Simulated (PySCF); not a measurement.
Isomers of C6H9PSi, one GFN2-xTB conformer each. Single-point energies are computed at PBE0/pcSseg-1 (PySCF, gas phase, no added dispersion term), electronic only.

Task: Rank them by PBE0/pcSseg-1 energy, lowest first (kcal/mol).
A. `[SiH3:1][PH:2][c:3]1[cH:4][cH:5][cH:6][cH:7][cH:8]1` with Si1–P2–C3–C4 -103°
B. `[CH:1]#[C:2][P:3]1[CH2:4][CH:5]=[C:6]([SiH3:7])[CH2:8]1` with C2–P3–C4–C5 78°, P3–C4–C5–C6 14°, C5–C6–C8–P3 -14°, C2–P3–C8–C6 -78°
C. `Cc1cc([SiH3])ccp1`
D. `Cc1cccc([SiH3])p1`

Result: A (0.0), D (5.4), C (6.9), B (54.9).

As drawn, the lowest has an aromatic ring, which the highest lacks; the highest has a C≡C bond, an Si–C bond and a C=C bond outside aromatic rings, which the lowest lacks. Neighbours under 2.5 kcal/mol apart (Cc1cccc([SiH3])p1 and Cc1cc([SiH3])ccp1) can change places with a better method, another conformer or zero-point energy. GFN2-xTB itself gives, in the same order: 0.0, 13.2, 11.7, 52.1. Both levels put the same isomer lowest; measured from each level's own lowest isomer, the values differ by up to 7.8 kcal/mol (Cc1cccc([SiH3])p1: 13.2 against 5.4).

Task: Which frontier levels, dipoles and rotational constants go with these structures?

Result: 
| SMILES | HOMO (eV, PBE0/pcSseg-1) | LUMO (eV) | dipole (D) | A, B, C (MHz) |
| --- | --- | --- | --- | --- |
| [SiH3]Pc1ccccc1 | -6.63 | -0.59 | 1.27 | 3028, 839.7, 789.2 |
| Cc1cccc([SiH3])p1 | -7.03 | -1.61 | 1.97 | 2854, 1008, 754.7 |
| Cc1cc([SiH3])ccp1 | -7.05 | -1.65 | 1.06 | 2614, 968.7, 715.7 |
| C#CP1CC=C([SiH3])C1 | -6.89 | -0.39 | 1.04 | 2414, 928.9, 836.7 |

Run times: 4 timed runs behind this (PBE0/pcSseg-1 NMR shielding; inputs of 17 atoms) took 26 to 94 s of wall time each, on one thread of Arm Neoverse V2 or Intel Xeon Platinum 8488C (where recorded). Some hosts were shared, so the times are rough.
